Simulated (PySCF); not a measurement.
Isomers of C9H15B. Method used: PBE0-D3(BJ)/def2-SVP geometry optimisation, gas phase in PySCF. Energies are electronic, without zero-point or thermal terms, for one conformer each. No frequencies were run at this level. Point groups hold within 0.08 Å.

Question: Order them by energy at this level, lowest first, and give relative energies in kcal/mol.
A. `[CH2:1]1[CH2:2][CH:3]1[B:4]([CH:5]1[CH2:6][CH2:7]1)[CH:8]1[CH2:9][CH2:10]1` with C2–C3–B4–C5 -35°, C3–B4–C5–C6 -145°, C3–B4–C8–C9 34°
B. `C1B2C[C@H]3C[C@@H]1C[C@@H](C2)C3`

Answer: B (0.0), A (65.2).

As drawn, the higher has a three-membered ring, which the lower lacks.

| SMILES | E (Eh) | E rel (kcal/mol) | dipole (D) | point group | A, B, C (MHz) |
| --- | --- | --- | --- | --- | --- |
| C1B2C[C@H]3C[C@@H]1C[C@@H](C2)C3 | -376.16681 | 0.0 | 0.61 | C3v | 1741, 1741, 1615 |
| C1CC1B(C1CC1)C1CC1 | -376.06283 | 65.2 | 0.00 | C3h | 1270, 1268, 744.3 |

Question: How do the relative energies change in single points at CAM-B3LYP/pcSseg-1 (no added dispersion term) on the same geometries?

Answer: 
```tsv
SMILES	PBE0-D3(BJ)/def2-SVP (kcal/mol)	CAM-B3LYP/pcSseg-1 (kcal/mol)	shift
C1B2C[C@H]3C[C@@H]1C[C@@H](C2)C3	0.0	0.0	0.0
C1CC1B(C1CC1)C1CC1	65.2	57.7	-7.5
```

Each column counts from its own lowest isomer. The order is unchanged; the largest shift is 7.5 kcal/mol.

Wall time of the runs with 25 atoms in the input: CAM-B3LYP/pcSseg-1 NMR shielding (2 runs), 68 to 87 s each; PBE0-D3(BJ)/def2-SVP geometry optimisation (2 runs), 1.7 to 2 min each. They ran on one thread of Arm Neoverse V1 or Arm Neoverse V2. This isn't a like-for-like benchmark. The hosts were shared, so the times are rough.
